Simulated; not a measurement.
The numbers below are computed, except where a source is named.
All-electron atom: Md46+ in [Kr] 4d10 4f9. Level of theory: scalar-relativistic Kohn-Sham, LB94 model potential, spin-polarised, spherical densities, finite nucleus; open shells are filled with parallel spins first (spin-orbit coupling, left out, can overturn this in heavy ions); Fermi nuclear charge, rms radius 5.89 fm (estimated from 0.836 A^(1/3) + 0.57 fm) (a radial shooting solver on a logarithmic mesh with Libxc functionals).

X-ray form factor f0, the Fourier transform of the density (f0(0) = 55):

| sin(theta)/lambda (1/angstrom) | f0 (electrons) |
|---|---|
| 0.05 | 54.948 |
| 0.1 | 54.791 |
| 0.15 | 54.530 |
| 0.2 | 54.169 |
| 0.25 | 53.710 |
| 0.3 | 53.156 |
| 0.4 | 51.784 |
| 0.5 | 50.096 |
| 0.6 | 48.143 |
| 0.8 | 43.669 |
| 1 | 38.826 |
| 1.25 | 32.892 |
| 1.5 | 27.641 |
| 2 | 20.129 |

Cost: the calculation behind this took 0.21 s on one thread (processor not recorded).
